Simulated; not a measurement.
trans-[VBr2(acac)2]- (C10H14Br2O4V⁻), relaxed as a triplet with UKS PBE-D4/def2-SVP, starting from the GFN2-xTB geometry. Force threshold 0.03 eV/Å.

The highest occupied level of the charge -1 triplet lies above zero (up to 0.07 eV). By energy differences its removal costs 3.83 eV (vertical, to the charge 0 doublet, at CAM-B3LYP-D4/def2-TZVP). The relaxation made no stability test and no search for a lower SCF solution.

Start:

```xyz
31

V     0.011   -0.031   -0.021
Br    2.104    0.098    1.401
Br   -2.083   -0.160   -1.450
O     1.034   -0.839   -1.460
C     1.602   -0.235   -2.405
C     2.330   -1.096   -3.422
C     1.608    1.156   -2.570
C     0.959    2.008   -1.662
C     0.974    3.507   -1.865
O     0.350    1.550   -0.664
H     2.778   -0.492   -4.206
H     3.105   -1.668   -2.913
H     1.624   -1.800   -3.860
H     2.126    1.586   -3.413
H     1.548    3.780   -2.746
H     1.406    3.984   -0.985
H    -0.051    3.864   -1.973
O    -1.034    0.838    1.439
C    -1.597    0.243    2.392
C    -2.311    1.116    3.408
C    -1.611   -1.147    2.574
C    -0.969   -2.014    1.675
C    -0.997   -3.511    1.892
O    -0.361   -1.565    0.672
H    -2.792    0.521    4.179
H    -1.587    1.789    3.866
H    -3.056    1.723    2.895
H    -2.128   -1.564    3.423
H    -1.554   -3.766    2.789
H     0.026   -3.880    1.981
H    -1.456   -3.992    1.028
```

Question: Estimate the energy that the relaxation releases and the steps that it takes.

Answer: 114.3 kJ/mol, in 8 steps; 55 s on 2 threads of AMD EPYC 7R13 on a shared host and a share (18 GiB) of an NVIDIA H100 80GB HBM3. No frequencies were taken in this run, so the end may be a saddle point.

Question: Does the start keep its bonding?

Answer: By distances, no bond broke or formed. The bond that changes most is V1–O24, from 1.72 to 1.99 Å (atoms count from 1).

Question: Predict the relaxed structure.

Answer: 
Cartesian coordinates in Å:
```
V 0.0056 -0.0056 0.0010
Br 2.0597 0.0918 1.4672
Br -2.0474 -0.1038 -1.4673
O 1.0964 -0.7760 -1.4706
C 1.6420 -0.1627 -2.4487
C 2.3519 -1.0520 -3.4510
C 1.6272 1.2390 -2.6396
C 1.0125 2.1471 -1.7455
C 1.0652 3.6358 -2.0293
O 0.3973 1.8205 -0.6758
H 2.8125 -0.4845 -4.2822
H 3.1358 -1.6379 -2.9277
H 1.6277 -1.7846 -3.8638
H 2.1411 1.6475 -3.5214
H 1.6283 3.8809 -2.9501
H 1.5262 4.1578 -1.1654
H 0.0288 4.0228 -2.1203
O -1.0816 0.7712 1.4698
C -1.6322 0.1638 2.4487
C -2.3321 1.0608 3.4510
C -1.6304 -1.2380 2.6390
C -1.0197 -2.1508 1.7470
C -1.0902 -3.6392 2.0285
O -0.3947 -1.8291 0.6813
H -2.8186 0.4973 4.2700
H -1.5933 1.7683 3.8818
H -3.0917 1.6742 2.9238
H -2.1511 -1.6423 3.5188
H -1.6517 -3.8781 2.9519
H -0.0591 -4.0415 2.1125
H -1.5641 -4.1528 1.1665
```
Bond lengths: 8 × C–C 1.41 to 1.52 Å; 4 × C–O 1.28 Å; 4 × O–V 1.99 Å; 2 × Br–V 2.53 Å; 14 × C–H 1.10 to 1.11 Å.
